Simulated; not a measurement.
Species: At III. Configuration: [Hg] 6p3. Calculated with a radial shooting solver on a logarithmic mesh with Libxc functionals: scalar-relativistic Kohn-Sham, PBE, spin-polarised, spherical densities, finite nucleus; open shells are filled with parallel spins first (spin-orbit coupling, left out, can overturn this in heavy ions); Fermi nuclear charge, rms radius 5.5391 fm.

Unscreened Slater integrals over Kohn-Sham orbitals (hartree). They are taken over the spin-up orbitals.

integral      value
F0(6p,6p)   0.38437
F2(6p,6p)   0.21142
F0(6p,6s)   0.42058
G1(6p,6s)   0.26389
F0(6p,5d)   0.46941
F2(6p,5d)   0.15269
G1(6p,5d)  0.054095
G3(6p,5d)  0.047981
F0(6p,5p)   0.48166
F2(6p,5p)   0.12145
G0(6p,5p)  0.020731
G2(6p,5p)  0.028269
F0(6s,6s)   0.47536
F0(6s,5d)   0.56077
G2(6s,5d)   0.10983
F0(6s,5p)   0.58148
G1(6s,5p)  0.046721
F0(5d,5d)   0.80339
F2(5d,5d)   0.42303
F4(5d,5d)   0.28461
F0(5d,5p)   0.88517
F2(5d,5p)   0.45404
G1(5d,5p)   0.55850
G3(5d,5p)   0.34946
F0(5p,5p)    1.0037
F2(5p,5p)   0.54214

Derived for the open shells (J is the average intra-shell exchange parameter used in DFT+U). 6p: J = F2/5 = 0.04228 hartree.

The run behind this took 0.32 s of wall time on one thread (processor not recorded).
